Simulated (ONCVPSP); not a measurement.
# PBE ONCV dataset for europium (Eu), scalar-relativistic all-electron reference.

Input for ONCVPSP 4.0.1:

```
# ATOM AND REFERENCE CONFIGURATION
# atsym  z   nc   nv     iexc    psfile
  Eu 63.00   10    3        4      upf
#
#   n    l    f
    1    0    2.00
    2    0    2.00
    2    1    6.00
    3    0    2.00
    3    1    6.00
    3    2   10.00
    4    0    2.00
    4    1    6.00
    4    2   10.00
    4    3    7.00
    5    0    2.00
    5    1    6.00
    6    0    2.00
#
# PSEUDOPOTENTIAL AND OPTIMIZATION
# lmax
    2
#
#   l,   rc,      ep,       ncon, nbas, qcut
    0    2.30    0.00    4    8    6.50
    1    2.55    0.00    5    8    5.80
    2    2.05    0.27    4    7    4.40
#
# LOCAL POTENTIAL
# lloc, lpopt,  rc(5),   dvloc0
    4    2    1.80    0.00
#
# VANDERBILT-KLEINMAN-BYLANDER PROJECTORs
# l, nproj, debl
    0    2    0.70
    1    2    3.00
    2    2    2.70
#
# MODEL CORE CHARGE
# icmod, fcfact, rcfact
    4    0.25    0.00
#
# LOG DERIVATIVE ANALYSIS
# epsh1, epsh2, depsh
   -3.00    5.00    0.02
#
# OUTPUT GRID
# rlmax, drl
    6.00    0.01
#
# TEST CONFIGURATIONS
# ncnf
    4
# nvcnf
#   n    l    f
    3
    5    0    2.00
    5    1    6.00
    6    0    1.00
#
    3
    5    0    2.00
    5    1    6.00
    6    0    0.00
#
    3
    5    0    2.00
    5    1    6.00
    6    0    1.50
#
    4
    5    0    2.00
    5    1    6.00
    6    0    0.00
    6    1    2.00
#
```

Command:

```bash
oncvpsp.x < Eu.dat > Eu.out
```

Output (shortened: citation, most of the input echo, consistency checks and plot data are left out):

```
ONCVPSP  (Optimized Norm-Conservinng Vanderbilt PSeudopotential)
scalar-relativistic version 4.0.1

sratom123: lschfb convergence ERROR n,l,iter=   4   3   4
```

The run stopped because the all-electron bound-state solver failed for one shell.

The run took about 0.06 s on one core of a shared server CPU.
